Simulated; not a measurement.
Results of a calculation; reference values are marked as such.
All-electron atom: the lawrencium ion Lr5+ in [Rn] 5f12.

Code: a radial shooting solver on a logarithmic mesh with Libxc functionals. Model: scalar-relativistic Kohn-Sham, PBEsol, spin-polarised, spherical densities, point nucleus; open shells are filled with parallel spins first (spin-orbit coupling, left out, can overturn this in heavy ions).

Energy parts (hartree):
part                       energy
total                 -37535.0635
kinetic                47028.7755
electron-nucleus      -97474.6368
Hartree                13482.7400
exchange-correlation    -571.9422

Orbitals (lengths in bohr, moments of r in powers of bohr; <r^-3> diverges for s and p1/2):
| orbital | occ. | eigenvalue (hartree) | <r> | <r^-3> |
|---|---|---|---|---|
| 1s down | 1 | -5672.907 | 0.01138 | - |
| 1s up | 1 | -5672.907 | 0.01138 | - |
| 2s up | 1 | -1111.905 | 0.04777 | - |
| 2s down | 1 | -1111.904 | 0.04777 | - |
| 2p up | 3 | -877.9154 | 0.04634 | 78230 |
| 2p down | 3 | -877.9147 | 0.04634 | 78230 |
| 3s up | 1 | -292.2000 | 0.1239 | - |
| 3s down | 1 | -292.1869 | 0.1238 | - |
| 3p up | 3 | -228.9643 | 0.1312 | 19860 |
| 3p down | 3 | -228.9502 | 0.1312 | 19860 |
| 3d up | 5 | -184.2192 | 0.1202 | 1955 |
| 3d down | 5 | -184.2078 | 0.1202 | 1955 |
| 4s up | 1 | -80.88720 | 0.2654 | - |
| 4s down | 1 | -80.87834 | 0.2654 | - |
| 4p up | 3 | -60.37568 | 0.2918 | 5540 |
| 4p down | 3 | -60.36807 | 0.2918 | 5540 |
| 4d up | 5 | -43.32614 | 0.3013 | 507.6 |
| 4d down | 5 | -43.31757 | 0.3013 | 507.5 |
| 4f up | 7 | -26.42070 | 0.2897 | 117.9 |
| 4f down | 7 | -26.40775 | 0.2897 | 117.9 |
| 5s up | 1 | -20.79362 | 0.5339 | - |
| 5s down | 1 | -20.75611 | 0.5336 | - |
| 5p up | 3 | -14.15013 | 0.6094 | 1474 |
| 5p down | 3 | -14.10377 | 0.6090 | 1477 |
| 5d up | 5 | -8.20392 | 0.6983 | 115.1 |
| 5d down | 5 | -8.15275 | 0.6981 | 115.3 |
| 6s up | 1 | -4.85046 | 1.138 | - |
| 6s down | 1 | -4.81067 | 1.141 | - |
| 6p up | 3 | -3.19821 | 1.400 | 260.8 |
| 6p down | 3 | -3.17094 | 1.406 | 257.4 |
| 5f up | 7 | -2.74319 | 0.9238 | 16.25 |
| 5f down | 5 | -2.69460 | 0.9274 | 16.18 |

The highest occupied level is 5f down at -73.324 eV. For comparison, the ionisation energy in NIST's Atomic Spectra Database is 80 eV (theoretical). In exact Kohn-Sham theory the highest level is minus the ionisation energy, but local and semilocal functionals leave it too shallow, through self-interaction and a potential that decays too fast; potentials with the right tail come closer.

Cost: the calculation behind this took 0.4 s of wall time on one thread (processor not recorded).
